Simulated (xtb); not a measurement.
gallium atom (Ga), doublet (GFN-xTB shapes and energies of metal compounds can be far from the true ones); GFN2-xTB with ALPB(water) (xtb).

This input is right and runs as meant.

Here is a job for xtb.
```
$ xtb mol.xyz --gfn 2 --chrg 0 --uhf 1 --alpb water --json

# file mol.xyz
1

Ga     0.00000000     0.00000000     0.00000000
```

It converges to -1.09032 Eh.

Edit:
```diff
 1
-
```

**Question.** What does the program do after this edit?

**Answer.** The XYZ file lacks its comment line. The program stops before any SCF cycle: `-1- Error: Atom number missmatch in xyz file`.

Edit:
```diff
-$ xtb mol.xyz --gfn 2 --chrg 0 --uhf 1 --alpb water --json
+$ xtb mol.xyz --gfn 2 --uhf 1 --alpb water --json
+# file .CHRG
+1
+
```

**Question.** What does the program do after this edit?

**Answer.** A .CHRG file left from another job sets the charge, as no --chrg was typed. The run ends without an error, but with the wrong result: -0.87613 Eh against -1.09032 Eh for the correct input (134.4 kcal/mol). Signs: gap 7.99 eV in place of 0.00 eV.
